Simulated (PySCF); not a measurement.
H$_{6}$Ga$_{2}$, singlet, at the geometry of the source list, with bond 7-2 at 1.6 times its length; DF-PBE/def2-TZVP run with PySCF.

PySCF was given this input:
```python
from pyscf import gto, scf, dft

mol = gto.M(
    atom='''
Ga    1.319300   -0.000000    0.000000
Ga   -1.319300   -0.000000    0.000000
H     0.000000    1.257000   -0.000000
H     2.049800    0.000000    1.366900
H     2.049800    0.000000   -1.366900
H     0.000000   -1.257000   -0.000000
H    -2.488100    0.000000    2.187040
H    -2.049800    0.000000   -1.366900
''',
    basis='def2-tzvp',
    charge=0,
    spin=0,
    verbose=4,
)

mf = dft.RKS(mol)
mf.xc = 'pbe'
mf = mf.density_fit(auxbasis='def2-universal-jkfit')
mf.kernel()
```

Output, abridged:

```
PySCF version 2.14.0

[INPUT] verbose = 4
[INPUT] num. atoms = 8
[INPUT] num. electrons = 68
[INPUT] charge = 0
[INPUT] spin (= nelec alpha-beta = 2S) = 0
[INPUT] symmetry False subgroup None
[INPUT] Mole.unit = angstrom
[INPUT] Symbol           X                Y                Z      unit          X                Y                Z       unit  Magmom
[INPUT]  1 Ga     1.319300000000   0.000000000000   0.000000000000 AA    2.493115676139   0.000000000000   0.000000000000 Bohr   0.0
[INPUT]  2 Ga    -1.319300000000   0.000000000000   0.000000000000 AA   -2.493115676139   0.000000000000   0.000000000000 Bohr   0.0
[INPUT]  3 H      0.000000000000   1.257000000000   0.000000000000 AA    0.000000000000   2.375385738578   0.000000000000 Bohr   0.0
[INPUT]  4 H      2.049800000000   0.000000000000   1.366900000000 AA    3.873560610133   0.000000000000   2.583066639668 Bohr   0.0
[INPUT]  5 H      2.049800000000   0.000000000000  -1.366900000000 AA    3.873560610133   0.000000000000  -2.583066639668 Bohr   0.0
[INPUT]  6 H      0.000000000000  -1.257000000000   0.000000000000 AA    0.000000000000  -2.375385738578   0.000000000000 Bohr   0.0
[INPUT]  7 H     -2.488100000000   0.000000000000   2.187040000000 AA   -4.701827570530   0.000000000000   4.132906623469 Bohr   0.0
[INPUT]  8 H     -2.049800000000   0.000000000000  -1.366900000000 AA   -3.873560610133   0.000000000000  -2.583066639668 Bohr   0.0

nuclear repulsion = 286.822271626864
number of shells = 56
number of NR pGTOs = 248
number of NR cGTOs = 132
basis = def2-tzvp
ecp = {}

******** <class 'pyscf.df.df_jk.DFRKS'> ********
method = DFRKS
initial guess = minao
damping factor = 0
level_shift factor = 0
DIIS = <class 'pyscf.scf.diis.CDIIS'>
diis_start_cycle = 1
diis_space = 8
diis_damp = 0
SCF conv_tol = 1e-09
SCF conv_tol_grad = None
SCF max_cycles = 50
direct_scf = False
XC library pyscf.dft.libxc version 7.1.2
    S. Lehtola, C. Steigemann, M. J. T. Oliveira, and M. A. L. Marques,  SoftwareX 7, 1–5 (2018)
XC functionals = pbe
    J. P. Perdew, K. Burke, and M. Ernzerhof,  Phys. Rev. Lett. 77, 3865 (1996)
    J. P. Perdew, K. Burke, and M. Ernzerhof,  Phys. Rev. Lett. 78, 1396 (1997)
    J. P. Perdew, K. Burke, and M. Ernzerhof,  Phys. Rev. Lett. 77, 3865 (1996)
    J. P. Perdew, K. Burke, and M. Ernzerhof,  Phys. Rev. Lett. 78, 1396 (1997)
radial grids:
    Treutler-Ahlrichs [JCP 102, 346 (1995); DOI:10.1063/1.469408] (M4) radial grids

becke partition: Becke, JCP 88, 2547 (1988); DOI:10.1063/1.454033
pruning grids: <function nwchem_prune>
grids dens level: 3
symmetrized grids: False
atomic radii adjust function: <function treutler_atomic_radii_adjust>
small_rho_cutoff = 0
Set gradient conv threshold to 3.16228e-05
Initial guess from minao.
tot grids = 100656
init E= -3851.39949930067
  HOMO = -0.241219196950198  LUMO = -0.111863228079731  gap/eV = 3.51996
cycle= 1 E= -3852.43707492279  delta_E= -1.04  |g|= 1.43  |ddm|= 2.11
  HOMO = -0.240569505911061  LUMO = -0.124965952135916  gap/eV = 3.14573
cycle= 2 E= -3852.05489762582  delta_E= 0.382  |g|= 2.27  |ddm|= 1.83
  HOMO = -0.247514840105046  LUMO = -0.106479619528219  gap/eV = 3.83776
cycle= 3 E= -3852.56674783526  delta_E= -0.512  |g|= 0.229  |ddm|= 1.53
  HOMO = -0.221028608001324  LUMO = -0.105851627131038  gap/eV = 3.13413
cycle= 4 E= -3852.59547825772  delta_E= -0.0287  |g|= 0.102  |ddm|= 0.524
  HOMO = -0.22974543914118  LUMO = -0.112077248955927  gap/eV = 3.20191
cycle= 5 E= -3852.60208172699  delta_E= -0.0066  |g|= 0.0212  |ddm|= 0.162
  HOMO = -0.230404490086261  LUMO = -0.112032974428508  gap/eV = 3.22105
cycle= 6 E= -3852.60215911566  delta_E= -7.74e-05  |g|= 0.00889  |ddm|= 0.0233
  HOMO = -0.229409596901065  LUMO = -0.111452398852142  gap/eV = 3.20978
cycle= 7 E= -3852.60217279842  delta_E= -1.37e-05  |g|= 0.00266  |ddm|= 0.0123
  HOMO = -0.229544707648522  LUMO = -0.111529339948656  gap/eV = 3.21136
cycle= 8 E= -3852.60217753658  delta_E= -4.74e-06  |g|= 0.000524  |ddm|= 0.00396
  HOMO = -0.229603675371942  LUMO = -0.111562336684211  gap/eV = 3.21207
cycle= 9 E= -3852.60217769484  delta_E= -1.58e-07  |g|= 0.000111  |ddm|= 0.000786
  HOMO = -0.229608232996068  LUMO = -0.111564204848337  gap/eV = 3.21214
cycle= 10 E= -3852.60217770142  delta_E= -6.58e-09  |g|= 2.97e-05  |ddm|= 0.00015
  HOMO = -0.229609020882557  LUMO = -0.111563767067409  gap/eV = 3.21217
cycle= 11 E= -3852.60217770191  delta_E= -4.95e-10  |g|= 1.38e-05  |ddm|= 4.79e-05
  HOMO = -0.229609799328272  LUMO = -0.111563894051852  gap/eV = 3.21219
Extra cycle  E= -3852.60217770185  delta_E= 5.55e-11  |g|= 2.15e-05  |ddm|= 2.66e-05
converged SCF energy = -3852.60217770185
```
